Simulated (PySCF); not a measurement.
Deuteron quadrupole couplings in `CO[SiH2]O/C=C/[SiH3]`

Species: C3H10O2Si2.
Structure used (GFN2-xTB), in Å, numbered top down from 1:
```
atom  x, y, z in Å
C1    -3.360    0.386    1.023
O2    -2.917   -0.517    0.053
Si3   -1.674   -0.439   -0.967
O4    -0.325   -0.234   -0.074
C5     0.975   -0.160   -0.418
C6     1.948   -0.033    0.474
Si7    3.761    0.086    0.032
H8    -4.131   -0.111    1.615
H9    -2.543    0.692    1.678
H10   -3.788    1.274    0.551
H11   -1.765    0.676   -1.913
H12   -1.746   -1.758   -1.572
H13    1.177   -0.214   -1.482
H14    1.661    0.007    1.517
H15    3.939   -0.137   -1.403
H16    4.514   -0.921    0.786
H17    4.268    1.416    0.388
```

Level: PBE0/pcSseg-1 (PySCF, non-relativistic); Q(2H) = 0.00286 b; rigid geometry, the same for H and D, with no vibrational averaging.

Question: Rank these positions by the coupling χzz of a deuteron there, largest first.
A. H12 (Si–H hydrogen)
B. H13 (vinylic hydrogen)
C. H8 (methyl hydrogen)
D. H11 (Si–H hydrogen)
E. H14 (vinylic hydrogen)

Answer: E (222 kHz), B (209 kHz), C (202 kHz), A (111 kHz), D (104 kHz).

Q: Tabulate Vzz, the asymmetry η and χzz = 234.96 MHz × Q × Vzz for every hydrogen position.

A: 
```json
{"atom": "H8", "bonded to": "C1", "bond length (Å)": "1.091", "Vzz (au)": "0.3002", "η": "0.07", "χzz (kHz)": "202"}
{"atom": "H9", "bonded to": "C1", "bond length (Å)": "1.092", "Vzz (au)": "0.2963", "η": "0.08", "χzz (kHz)": "199"}
{"atom": "H10", "bonded to": "C1", "bond length (Å)": "1.093", "Vzz (au)": "0.2969", "η": "0.08", "χzz (kHz)": "200"}
{"atom": "H11", "bonded to": "Si3", "bond length (Å)": "1.465", "Vzz (au)": "0.1548", "η": "0.02", "χzz (kHz)": "104"}
{"atom": "H12", "bonded to": "Si3", "bond length (Å)": "1.453", "Vzz (au)": "0.1655", "η": "0.02", "χzz (kHz)": "111"}
{"atom": "H13", "bonded to": "C5", "bond length (Å)": "1.085", "Vzz (au)": "0.3107", "η": "0.12", "χzz (kHz)": "209"}
{"atom": "H14", "bonded to": "C6", "bond length (Å)": "1.082", "Vzz (au)": "0.3309", "η": "0.06", "χzz (kHz)": "222"}
{"atom": "H15", "bonded to": "Si7", "bond length (Å)": "1.463", "Vzz (au)": "0.1631", "η": "0.03", "χzz (kHz)": "110"}
{"atom": "H16", "bonded to": "Si7", "bond length (Å)": "1.466", "Vzz (au)": "0.1610", "η": "0.02", "χzz (kHz)": "108"}
{"atom": "H17", "bonded to": "Si7", "bond length (Å)": "1.467", "Vzz (au)": "0.1602", "η": "0.01", "χzz (kHz)": "108"}
```

Q: Average by the element that carries the hydrogen.

A: on C: 206 kHz over 5 positions, mean bond length 1.089 Å; on Si: 108 kHz over 5 positions, mean bond length 1.463 Å.

Q: How does χzz go with the bond length over the 5 C–H bonds?

A: A straight-line fit has a slope of -19.5 kHz for each 0.01 Å, with a correlation coefficient of -0.94, over lengths from 1.082 to 1.093 Å. The longer bonds have the smaller couplings here.

Q: A static deuteron (I = 1) shows a doublet split by (3/2)χ, (3/4)χ(1 + η) and (3/4)χ(1 − η) with the field along z, y and x of the gradient. What are these for H9?

A: With |χ| = 199.1 kHz and η = 0.079: 299, 161 and 138 kHz, to first order and without motion.

The structure is a single GFN2-xTB conformer in the gas phase; no vibrational or solvent corrections. GFN2-xTB bond lengths can be off by several hundredths of an ångström, more for odd bonds, and the gradients follow them. The basis is small and wasn't made for field gradients, so the couplings can be 20 % off.

Run time: the PBE0/pcSseg-1 NMR shielding run behind this (17 atoms in its input) took 36 s of wall time on one thread of Arm Neoverse V2, with a peak memory of 0.81 GiB. The host was shared, so the time is rough.
